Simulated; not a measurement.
ScC4, relaxed as a doublet with UKS PBE0-D4/def2-SVP, starting from the GFN2-xTB geometry. Force threshold 0.02 eV/Å.

The relaxation made no stability test and no search for a lower SCF solution. No other spin state of charge 0 was run. Another isomer (doublet) lies 2.54 eV lower at PBE0-D4/def2-TZVP; other spin states weren't run for this one.

Start:

```xyz
5

Sc   -0.007   -0.002    0.002
C     0.380    0.480    2.105
C    -0.384   -0.483   -2.104
C    -0.595   -0.758   -3.276
C     0.606    0.763    3.273
```

Problem. Estimate the energy that the relaxation releases and the steps that it takes.

Solution. 54.9 kcal/mol, in 43 steps; 47 s on 4 threads of Intel Xeon 6975P-C on a shared host. No frequencies were taken in this run, so the end may be a saddle point.

Problem. Does the start keep its bonding?

Solution. Bonds formed: Sc1–C4, Sc1–C5 (atoms count from 1).

Problem. Predict the relaxed structure.

Solution. 
```xyz
5

Sc   -0.4067    0.4504   -0.1295
C     0.7291   -0.2870    1.6886
C     0.2782   -0.0530   -1.9812
C    -0.6867   -0.8281   -1.6943
C     0.0861    0.7177    2.1164
```
Bond lengths: 4 × C–Sc 2.04 to 2.31 Å; 2 × C–C 1.27 Å.
